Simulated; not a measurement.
All-electron atom: Po LXXXII in [He] 2s1. All-electron calculation, Dirac Kohn-Sham, LB94 model potential, spin-unpolarised, spherical densities, finite nucleus; Fermi nuclear charge, rms radius 5.5628 fm. Program: a radial shooting solver on a logarithmic mesh with Libxc functionals.

Radial electron density D(r) = 4 pi r^2 rho(r):

r (bohr)   D(r) (e/bohr)
0.0007903          9.117
0.0008699          10.48
0.0009499          11.89
0.001046           13.63
0.001151           15.60
0.001257           17.62
0.001384           20.08
0.001523           22.84
0.001663           25.64
0.001831           29.02
0.002015           32.75
0.0022             36.48
0.002422           40.90
0.002666           45.67
0.002911           50.35
0.003205           55.76
0.003528           61.44
0.003852           66.82
0.00424            72.79
0.004668           78.77
0.005097           84.14
0.00561            89.70
0.006176           94.78
0.006744           98.83
0.007423           102.4
0.008171           104.8
0.008923           105.9
0.009822           105.5
0.01081            103.6
0.01181            100.3
0.013              95.11
0.01431            88.35
0.01562            81.00
0.0172             72.06
0.01893            62.59
0.02067            53.89
0.02275            44.88
0.02504            36.84
0.02735            30.66
0.0301             25.45
0.03314            21.88
0.03618            19.91
0.03983            18.88
0.04384            18.56
0.04788            18.47
0.0527             18.16
0.05801            17.31
0.06335            15.94
0.06973            13.83
0.07676            11.29
0.08382            8.837
0.09226            6.302
0.1016             4.151
0.1109             2.623
0.1221             1.454
0.1344            0.7272
0.1467            0.3495
0.1615            0.1399
0.1778           0.04908
0.1942           0.01654
0.2137          0.004338

D(r) has 1 maximum, at r = 0.00921 bohr.

Cost: the run behind this took 0.02 s (wall time) on one thread (processor not recorded).
